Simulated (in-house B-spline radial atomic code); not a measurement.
Configurations of the thorium ion Th³⁺, with energies counted from [Rn] 5f1. Level of theory: Dirac-Hartree-Fock, average of configuration, Fermi nucleus of rms radius 5.7848 fm; calculated with a B-spline radial code for spherical atoms. Energies include first-order Breit, QED and recoil terms.

Occupations are held fixed; configurations that lie above the ionisation limit could autoionise.

```json
{"configuration": "[Rn] 7d1", "E - E(ref) (eV)": "13.205", "highest orbital": "7d5/2", "its <r> (bohr)": "5.616"}
{"configuration": "[Rn] 10p1", "E - E(ref) (eV)": "21.275", "highest orbital": "10p3/2", "its <r> (bohr)": "15.49"}
{"configuration": "[Xe] 4f14 5d10 5f1 6s2 6p5 10d1", "E - E(ref) (eV)": "43.73", "highest orbital": "10d5/2", "its <r> (bohr)": "18.42"}
{"configuration": "[Xe] 4f14 5d10 5f1 6s2 6p5 8g1", "E - E(ref) (eV)": "44.602", "highest orbital": "8g7/2", "its <r> (bohr)": "21.25"}
{"configuration": "[Xe] 4f14 5d10 5f1 6s2 6p5 9g1", "E - E(ref) (eV)": "45.323", "highest orbital": "9g7/2", "its <r> (bohr)": "27.58"}
{"configuration": "[Xe] 4f14 5d9 5f1 6s2 6p6 10g1", "E - E(ref) (eV)": "115.85", "highest orbital": "10g7/2", "its <r> (bohr)": "34.65"}
```

Problem. Order these further configurations by energy, lowest first.
A. [Rn] 9d1
B. [Xe] 4f14 5d10 5f1 6s2 6p5 10g1
C. [Xe] 4f14 5d10 5f1 6s2 6p5 9d1
D. [Xe] 4f14 5d9 5f1 6s2 6p6 8s1
E. [Rn] 6g1

Solution. E (20.47 eV), A (20.694 eV), C (42.191 eV), B (45.838 eV), D (104.45 eV).

Problem. How far above the reference does [Xe] 4f14 5d10 5f1 6s2 6p5 9s1 lie?

Solution. 39.462 eV; its least bound orbital is 9s1/2 with <r> = 9.616 bohr.

Time and hardware: 12 timed runs behind this took 1.6 to 7.2 s of wall time each (median 2 s), on one thread (processor not recorded).
